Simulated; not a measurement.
Reaction (redistribution): `[CH3][AlH][SiH2]Cl` + `F[SiH2]CC[SiH3]` → `[SiH3][CH2][AlH][SiH2]Cl` + `CC[SiH2]F`

Calculated with an electronic-structure code (gas phase, PBE0-D4/def2-TZVP geometries, no zero-point term in ΔE). CBS: MP2 limit from def2 TZ/QZ plus the TZ coupled-cluster correction, frozen cores. This one scheme is used for every species. Each species was taken in one conformer, which may not be the lowest. Close contacts that the SMILES don't draw, and that count in the energies: Cl···Al 2.50 Å in `[SiH3][CH2][AlH][SiH2]Cl`.

| species | CCSD(T)/CBS(def2) energy (Eh) |
| --- | --- |
| `[CH3][AlH][SiH2]Cl` | -1032.57399 |
| `F[SiH2]CC[SiH3]` | -759.53495 |
| `[SiH3][CH2][AlH][SiH2]Cl` | -1322.85726 |
| `CC[SiH2]F` | -469.26003 |

Question: Work out ΔE.

Answer: ΔE = (-1322.85726) + (-469.26003) − (-1032.57399) − (-759.53495) = -0.00835 Eh = -0.23 eV.

Largest T1 diagnostic among the species: 0.011.

In def2-TZVPP, CCSD(T) changes the Hartree–Fock value by −0.21 eV (the triples alone add −0.04 eV) and MP2 changes it by −0.24 eV. The D4 term adds −0.06 eV with B3LYP and −0.03 eV with PBE0; it sums over pairs of atoms, weighted by their polarisabilities, and B3LYP, whose exchange is more repulsive, gets the larger term.

B3LYP here is the variant with VWN-RPA as its local correlation; programs differ in this.

Wall-clock times of runs on species here (10 to 14 atoms): PBE0-D4/def2-TZVPP single point (4 runs), 1.6 to 9.6 s each on 2 to 4 threads; CCSD(T)/def2-TZVPP single point (4 runs), 7.5 s to 17 min each on 2 to 4 threads, plus one NVIDIA H100 GPU for one of the runs. They ran on various AMD EPYC and Arm Neoverse processors. The hosts and some GPUs were shared, and the program was a development build.
